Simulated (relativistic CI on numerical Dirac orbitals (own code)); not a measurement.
Level scheme of Hs34+

Method of calculation: Dirac-Coulomb-Breit CI, orbitals from a KLI potential per configuration, model QED, unscaled Slater integrals (own radial code, finite nucleus).

Configurations in the expansion (outside the closed core [Kr] 4d10 4f14): 5s2.5p6.5d6, 5s2.5p6.5d5.5f, 5s2.5p5.5d7, 5s2.5p4.5d8, 5s2.5p6.5d5.5g, 5s2.5p6.5d5.6s, 5s.5p6.5d7, 5s2.5p6.5d4.5f.6s, 5s2.5p6.5d5.6p, 5s2.5p6.5d4.6s2, 5p6.5d8, 5s2.5p6.5d5.6d, 5s2.5p6.5d5.7s, 5s.5p6.5d6.6s, 5s.5p6.5d5.6s2, 5p6.5d7.6s. Levels of other configurations are missing.

The lowest level is 5s2.5p6.5d6 3F_4, with 42 % of that term; Hund's rules for 5s2.5p6.5d6 give 5D with J = 4, of which the calculation keeps J, while another term leads.

```tsv
No.	Configuration	Term	J	E (eV)	%	Lifetime (s)	jj configuration (%)
1	5s2.5p6.5d6	3F	4	0.0000	42		5d5/2^2 (99)
2	5s2.5p6.5d6	3P	2	2.1220	37	2.61e+02	5d5/2^2 (98)
3	5s2.5p6.5d6	3P	0	7.7503	57	5.24e-01	5d5/2^2 (96)
4	5s2.5p6.5d6	5D	3	28.1166	58	3.36e-06	5d3/2^3 5d5/2^3 (99)
5	5s2.5p6.5d6	5D	4	28.6300	46	3.78e-06	5d3/2^3 5d5/2^3 (98)
6	5s2.5p6.5d6	5D	1	29.4362	43	2.94e-06	5d3/2^3 5d5/2^3 (99)
7	5s2.5p6.5d6	3G	5	31.4759	62	1.66e-05	5d3/2^3 5d5/2^3 (100)
8	5s2.5p6.5d6	3H	6	31.8745	65	1.20e-02	5d3/2^3 5d5/2^3 (100)
9	5s2.5p6.5d6	3F	2	33.0711	47	5.73e-06	5d3/2^3 5d5/2^3 (98)
10	5s2.5p6.5d6	3D	3	33.6810	34	9.19e-06	5d3/2^3 5d5/2^3 (99)
11	5s2.5p6.5d6	3P	0	35.9103	59	1.73e-04	5d3/2^3 5d5/2^3 (95)
12	5s2.5p6.5d6	3P	1	37.5567	71	7.60e-06	5d3/2^3 5d5/2^3 (99)
13	5s2.5p6.5d6	3D	2	38.0511	27	3.84e-05	5d3/2^3 5d5/2^3 (96)
14	5s2.5p6.5d6	1G	4	38.1155	47	1.68e-04	5d3/2^3 5d5/2^3 (98)
15	5s2.5p6.5d6	3F	3	38.3734	57	1.48e-05	5d3/2^3 5d5/2^3 (100)
16	5s2.5p6.5d6	5D	2	58.0431	65	1.61e-06	5d3/2^2 5d5/2^4 (99)
17	5s2.5p6.5d6	5D	0	58.7491	66	1.45e-06	5d3/2^2 5d5/2^4 (99)
18	5s2.5p6.5d6	3H	4	60.3332	42	2.04e-06	5d3/2^2 5d5/2^4 (99)
19	5s2.5p6.5d6	5D	3	60.8988	34	2.15e-06	5d3/2^2 5d5/2^4 (97)
20	5s2.5p6.5d6	3H	5	61.9533	62	3.50e-06	5d3/2^2 5d5/2^4 (100)
21	5s2.5p6.5d6	1I	6	63.4140	65	5.93e-06	5d3/2^2 5d5/2^4 (100)
22	5s2.5p6.5d6	3F	3	63.5767	43	3.14e-06	5d3/2^2 5d5/2^4 (99)
23	5s2.5p6.5d6	3D	1	63.6929	51	2.54e-06	5d3/2^2 5d5/2^4 (98)
24	5s2.5p6.5d6	1G	4	65.0539	48	4.19e-06	5d3/2^2 5d5/2^4 (99)
25	5s2.5p6.5d6	3F	2	65.1289	35	3.66e-06	5d3/2^2 5d5/2^4 (98)
26	5s2.5p6.5d6	3F	2	68.5924	65	2.36e-06	5d3/2^2 5d5/2^4 (99)
27	5s2.5p6.5d6	3F	4	70.3743	61	3.76e-06	5d3/2^2 5d5/2^4 (99)
28	5s2.5p6.5d6	1D	2	75.0753	74	4.23e-06	5d3/2^2 5d5/2^4 (98)
29	5s2.5p6.5d6	1S	0	80.3553	78	3.14e-06	5d3/2^2 5d5/2^4 (97)
30	5s2.5p6.5d6	3P	1	90.2345	58	1.01e-06	5d3/2 5d5/2^5 (99)
```

Energies count from the lowest computed level; lifetimes are radiative, by E1, M1, E2, M2 decay to levels of this space only. Filled j subshells are mostly left out of the jj labels.

The mean weight of the leading LS term, summed over parents, in these 30 levels is 53 %, and that of the leading jj configuration (from the same eigenvectors) 98 %, so jj coupling describes them better and the LS labels are nominal.

At this charge energies of transitions that change n are usually good to better than 1 %, and those within a shell (Δn = 0) to a few per cent. Terms inside the open d or f shell come out 10 to 20 % too wide with unscaled integrals.

LS names give the leading component of a level, which can be under half, so a name can repeat, a term be missing and a line seem to break the LS rules.

Time and hardware: the calculation behind this took 2.4 s of wall time on one thread (processor not recorded).
